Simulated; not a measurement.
All-electron atom: the nitrogen ion N3+ in [He] 2s2 (the NIST ground configuration).

All-electron calculation, scalar-relativistic Kohn-Sham, BLYP, spin-unpolarised, spherical densities, finite nucleus; Fermi nuclear charge, rms radius 2.5582 fm. Program: a radial shooting solver on a logarithmic mesh with Libxc functionals.

Energy parts (eV):
total: -1393.912
kinetic: 1392.961
electron-nucleus: -3037.669
Hartree: 393.523
exchange-correlation: -142.728

Orbitals (lengths in bohr, moments of r in powers of bohr):
\begin{tabular}{lrrr}
orbital & occ. & eigenvalue (eV) & <r> \\ \hline
1s & 2 & -451.6128 & 0.2290 \\
2s & 2 & -68.0716 & 1.106 \\
\end{tabular}

The highest occupied level is 2s at -68.072 eV. The density falls to 0.001 e/bohr^3 at r = 2.42 bohr. Summed over all electrons, <r^2> = 3.020 bohr^2, which gives a Langevin (diamagnetic) susceptibility term of -2.39 x 10^-6 cm^3/mol. For comparison, the ionisation energy in NIST's Atomic Spectra Database is 77.474 eV (measured). In exact Kohn-Sham theory the highest level is minus the ionisation energy, but local and semilocal functionals leave it too shallow, through self-interaction and a potential that decays too fast; potentials with the right tail come closer. The electron density at the nucleus is 217.6 e/bohr^3 (large components only).

Timing: the calculation behind this took 0.04 s on one thread (processor not recorded).
